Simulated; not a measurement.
`[SiH3][Se][GaH2]` + `FCS` → `FC[S][GaH2]` + `[SiH3][SeH]` at 400 K and 1 bar (ligand exchange at a Ga–Se bond).

Program: an electronic-structure code. Geometries: PBE0-D4/def2-TZVP. ΔE: electronic, gas phase. CCSD(T)/CBS is the MP2 limit (def2-TZVPP, def2-QZVPP) plus CCSD(T) − MP2 in def2-TZVPP, frozen cores. For Ga, Se outer-core shells are correlated without core-valence functions, which leaves a few kJ/mol of doubt a bond. Scalar relativity is left out up to krypton. Each species was taken in one conformer, which may not be the lowest.

| species | CCSD(T)/CBS energy (Eh) | H − E (kJ/mol) | S (J/(mol·K)) |
| --- | --- | --- | --- |
| `[SiH3][Se][GaH2]` | -4616.77283 | 135.6 | 386.1 |
| `FCS` | -537.40796 | 122.9 | 289.8 |
| `FC[S][GaH2]` | -2461.97110 | 148.8 | 367.9 |
| `[SiH3][SeH]` | -2692.20088 | 107.1 | 307.6 |

H − E and S are ideal-gas, rigid-rotor, harmonic terms from PBE0-D4/def2-TZVP, for one conformer and one mirror image of each species. 1 Eh = 2625.50 kJ/mol, R = 8.31446 J/(mol·K).

Question: By hand: ΔE, ΔH, ΔS and ΔG.

Answer: ΔE = (-2461.97110) + (-2692.20088) − (-4616.77283) − (-537.40796) = 0.00881 Eh = 23.1 kJ/mol. Δ(H − E) = 148.8 + 107.1 − 135.6 − 122.9 = -2.6, so ΔH = 20.5 kJ/mol. ΔS = 367.9 + 307.6 − 386.1 − 289.8 = -0.4 J/(mol·K). ΔG = 20.5 − 400 × (-0.4)/1000 = 20.7 kJ/mol.

Question: By hand: the equilibrium constant, and the temperature at which ΔG would vanish if ΔH and ΔS stayed fixed.

Answer: log₁₀ K = −ΔG/(RT ln 10) = -2.7. ΔH and −TΔS have one sign here, so there is no such temperature. One of them is within its doubt of zero, so this could turn.

The number of gas molecules stays the same, so ΔS is small and ΔH decides. A doubt of 5 kJ/mol in ΔE shifts log₁₀ K by 0.7 here. Other conformers and mirror images would add mixing entropy, several J/(mol·K) or more a flexible species. Modes under 60 cm⁻¹, often nearly free rotors, make the harmonic entropy too high. These are equilibria of isolated gas molecules and say nothing of rates. Largest T1 diagnostic: 0.013 (customary marks: 0.02 for closed shells, 0.045 for open ones).

Wall-clock times of runs on species here (6 to 8 atoms): PBE0-D4/def2-TZVPP single point (4 runs), 1.4 to 2.6 s each; MP2/def2-QZVPP single point (4 runs), 7 to 18 s each; PBE0-D4/def2-TZVP relaxation (4 runs), 6.5 to 85 s each; CCSD(T)/def2-TZVPP single point (4 runs), 10 to 60 s each; PBE0-D4/def2-TZVP vibrational analysis (4 runs), 33 s to 1.8 min each. They ran on 2 to 4 threads of various Arm Neoverse and Intel Xeon processors (where recorded). Some hosts were shared, so the times are rough. The program was a development build.
